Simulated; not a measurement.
Values are calculated unless marked as measured or tabulated.
All-electron atom: Ra19+ in [Xe] 4f14 5d1. Level of theory: Dirac Kohn-Sham, LB94 model potential, spin-unpolarised, spherical densities, finite nucleus; open shells fill j = l - 1/2 first; Fermi nuclear charge, rms radius 5.7211 fm (a radial shooting solver on a logarithmic mesh with Libxc functionals).

Radial electron density D(r) = 4 pi r^2 rho(r):

| r (bohr) | D(r) (e/bohr) |
|---|---|
| 0.001905 | 41.80 |
| 0.002501 | 57.15 |
| 0.003256 | 75.01 |
| 0.004274 | 95.21 |
| 0.005566 | 114.0 |
| 0.007306 | 128.4 |
| 0.009589 | 133.7 |
| 0.01249 | 129.2 |
| 0.01639 | 120.2 |
| 0.02134 | 119.0 |
| 0.02801 | 135.3 |
| 0.03677 | 160.3 |
| 0.04788 | 167.3 |
| 0.06284 | 147.0 |
| 0.08183 | 134.2 |
| 0.1074 | 153.6 |
| 0.141 | 155.6 |
| 0.1836 | 113.7 |
| 0.241 | 97.52 |
| 0.3138 | 111.5 |
| 0.4118 | 84.72 |
| 0.5363 | 44.27 |
| 0.7039 | 25.40 |
| 0.9239 | 12.06 |
| 1.203 | 2.706 |
| 1.579 | 0.1937 |
| 2.056 | 0.004035 |

D(r) has 4 maxima, at r = 0.00959, 0.0449, 0.125, 0.314 bohr, and minima at 0.0192, 0.0793, 0.226 bohr, inside which lie 2.06, 10.93, 30.34 electrons.

Run time: the run behind this took 0.23 s of wall time on one thread (processor not recorded).
